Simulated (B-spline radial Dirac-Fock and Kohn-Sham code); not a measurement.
# X-ray scattering factor of Ac¹⁶⁺

System: Ac¹⁶⁺, [Xe] 4f14 5d5.

Calculated with a B-spline atomic structure program, using Dirac-Fock densities. f₀ is the Fourier transform of the spherical electron density, S the Waller-Hartree incoherent function, and s = sin θ/λ. The electron scattering factor follows from the Mott-Bethe formula f_e = 0.023934 Å⁻¹·(Z − f₀)/s².

```
s (Å⁻¹)      f₀       S  f_e (Å)
      0  73.000   0.000        –
   0.07  72.468   0.453   80.749
   0.08  72.307   0.589   62.426
    0.1  71.924   0.909   40.871
   0.12  71.461   1.292   29.151
   0.14  70.922   1.730   22.075
   0.17  69.981   2.481   15.751
   0.21  68.502   3.623   11.125
   0.25  66.803   4.882    8.500
    0.3  64.436   6.554    6.532
   0.36  61.356   8.616    5.105
   0.43  57.607  11.008    4.064
   0.52  52.828  13.988    3.202
   0.63  47.411  17.465    2.508
   0.75  42.269  21.028    1.988
    0.9  36.943  25.041    1.538
   1.09  31.518  29.329    1.158
   1.31  26.468  33.440    0.872
   1.57  21.815  37.645    0.652
   1.89  17.850  42.227    0.477
   2.27  15.020  46.965    0.344
   2.72  12.910  51.527    0.246
   3.27  10.759  55.609    0.175
```

f₀ starts at the number of electrons, 73, and has fallen to half at s ≈ 0.92 Å⁻¹. The sum of ⟨r²⟩ over the electrons is 14.84 bohr². For an ion f_e diverges as s goes to zero, because of the net charge.
